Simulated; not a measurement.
All-electron atom: Os in [Xe] 4f14 5d6 6s2. Calculated with a radial shooting solver on a logarithmic mesh with Libxc functionals: scalar-relativistic Kohn-Sham, PBE, spin-unpolarised, spherical densities, finite nucleus; Fermi nuclear charge, rms radius 5.4126 fm.

Local quantities along the radius. ELF = 1/(1 + alpha^2) is the electron localisation function; alpha = (tau - tau_W)/tau_unif compares the Pauli kinetic energy density with that of the uniform gas. tau is taken from the large components.

| r (bohr) | ELF | alpha |
|---|---|---|
| 0.0007769 | 1.000 | 0.02222 |
| 0.00107 | 0.999 | 0.02344 |
| 0.001473 | 0.999 | 0.02561 |
| 0.002029 | 0.999 | 0.02927 |
| 0.002817 | 0.999 | 0.03566 |
| 0.003879 | 0.998 | 0.04668 |
| 0.005342 | 0.995 | 0.06738 |
| 0.007356 | 0.988 | 0.1102 |
| 0.01013 | 0.958 | 0.2097 |
| 0.01395 | 0.824 | 0.4616 |
| 0.01921 | 0.493 | 1.014 |
| 0.02646 | 0.333 | 1.417 |
| 0.03673 | 0.536 | 0.9313 |
| 0.05058 | 0.737 | 0.5967 |
| 0.06965 | 0.616 | 0.7897 |
| 0.09592 | 0.346 | 1.374 |
| 0.1321 | 0.581 | 0.8495 |
| 0.1819 | 0.702 | 0.6520 |
| 0.2505 | 0.302 | 1.520 |
| 0.345 | 0.531 | 0.9392 |
| 0.4789 | 0.701 | 0.6529 |
| 0.6595 | 0.413 | 1.193 |
| 0.9083 | 0.417 | 1.182 |
| 1.251 | 0.591 | 0.8322 |
| 1.723 | 0.389 | 1.252 |
| 2.372 | 0.327 | 1.434 |
| 3.267 | 0.400 | 1.224 |
| 4.499 | 0.310 | 1.492 |
| 6.245 | 0.088 | 3.225 |
| 8.6 | 0.005 | 14.21 |

On this mesh the ELF has minima near r = 0.026, 0.096, 0.25, 0.77, 2.0 bohr, which separate the shells, and maxima near 0.051 (0.74), 0.16 (0.71), 0.48 (0.70), 1.3 (0.59), 3.3 (0.40).

Self-consistent cycle (total energy in hartree, residual of the potential): 1: -17244.34591, 8e+00; 2: -17249.96260, 3e+00; 3: -17250.74355, 9e-01; 4: -17250.69050, 5e-01; 5: -17250.72190, 4e-02; 6: -17250.72450, 2e-02; 7: -17250.72475, 1e-02; 8: -17250.72479, 4e-04; 9: -17250.72478, 2e-04; 10: -17250.72478, 1e-05; 11: -17250.72478, 6e-06; 12: -17250.72478, 2e-06; 13: -17250.72478, 3e-08; 14: -17250.72478, 8e-09.

Cost: the run behind this took 0.23 s of wall time on one thread of Arm Neoverse N1. The host was shared with other jobs.
